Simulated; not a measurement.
Reaction (ligand exchange at the Si–C bond): `[SiH3][C@H]1O[C@@H]1I` + `O=C(O)O` → `O=C(O)O[SiH3]` + `IC1CO1`

Computed with an electronic-structure code on PBE0-D4/def2-TZVP structures; ΔE is electronic, products minus reactants. CCSD(T)/CBS is the MP2 limit (def2-TZVPP, def2-QZVPP) plus CCSD(T) − MP2 in def2-TZVPP, frozen cores. Functionals use def2-TZVPP. def2 core potentials past Kr. For I outer-core shells are correlated without core-valence functions, which leaves a few kJ/mol of doubt a bond. One conformer a species, not always the lowest.

`[SiH3][C@H]1O[C@@H]1I`:

Cartesian coordinates in Å:
```
Si 0.166 1.202 0.951
C -0.097 -0.531 0.271
O -1.326 -0.738 -0.472
C -0.137 -0.792 -1.167
I 0.473 -2.677 -1.935
H -0.743 1.434 2.102
H -0.122 2.174 -0.133
H 1.576 1.333 1.400
H 0.169 -1.387 0.890
H 0.039 -0.018 -1.908
```

`O=C(O)O`:

Z-matrix (Å, degrees):
```
C
O 1 1.331
O 1 1.331 2 108.9
O 1 1.200 2 125.6 3 180.0
H 2 0.965 1 106.3 3 -180.0
H 3 0.965 1 106.3 2 -180.0
```

`O=C(O)O[SiH3]`:

Cartesian coordinates in Å:
```
O -1.449 0.460 -0.498
C -0.942 -0.525 -0.027
O -1.585 -1.661 0.236
O 0.333 -0.634 0.305
Si 1.317 0.719 0.042
H -2.504 -1.521 -0.025
H 1.354 1.047 -1.399
H 2.639 0.254 0.513
H 0.837 1.860 0.852
```

`IC1CO1`:

Z-matrix (Å, degrees):
```
C
C 1 1.453
O 1 1.384 2 60.5
I 1 2.125 2 120.5 3 106.8
H 1 1.085 2 122.6 3 -104.9
H 2 1.086 1 119.8 3 102.3
H 2 1.085 1 118.8 3 -102.8
```

(1) Is it downhill or uphill in electronic energy at CCSD(T)/CBS, and by how much? (Estimate.)

(2) What do these levels give: PBE-D4, r2SCAN-D4, PBE0-D4, ωB97M-V, B2PLYP, r2SCAN, PBE0, HF/def2-TZVPP, MP2/def2-TZVPP, SCS-MP2/def2-TZVPP, MP2/def2-QZVPP, MP2/CBS(def2)? (Best estimate.)

Largest T1 diagnostic among the species: 0.014.

## Answers

(1) The program gave: Downhill: ΔE = -90.0 kJ/mol.

(2) Computed: PBE-D4 -76.4, r2SCAN-D4 -88.0, PBE0-D4 -81.8, ωB97M-V -89.9, B2PLYP -92.9, r2SCAN -88.5, PBE0 -83.0, HF/def2-TZVPP -108.6, MP2/def2-TZVPP -90.9, SCS-MP2/def2-TZVPP -94.5, MP2/def2-QZVPP -91.2, MP2/CBS(def2) -90.6 kJ/mol.

In def2-TZVPP, CCSD(T) changes the Hartree–Fock value by +18.3 kJ/mol (the triples alone add +2.8 kJ/mol) and MP2 changes it by +17.7 kJ/mol. From PBE to PBE0 (25 % exact exchange), in def2-TZVPP and without D4, ΔE moves by −5.4 kJ/mol.

Wall-clock times of runs on species here (6 to 10 atoms): PBE-D4/def2-TZVPP single point (4 runs), 1.2 to 3.3 s each on 2 to 4 threads; r2SCAN-D4/def2-TZVPP single point (4 runs), 2.5 to 6.5 s each on 2 to 4 threads; B97M-V/def2-TZVPP single point (3 runs), 4 to 12 s each on 2 threads; MP2/def2-QZVPP single point (4 runs), 8 to 26 s each on 2 to 4 threads; PBE0-D4/def2-TZVP relaxation (4 runs), 11 to 40 s each on 2 to 4 threads; CCSD(T)/def2-TZVPP single point (4 runs), 24 s to 4.6 min each on 2 to 4 threads. They ran on Arm Neoverse V1 or Arm Neoverse V2. The hosts were shared, and the program was a development build.
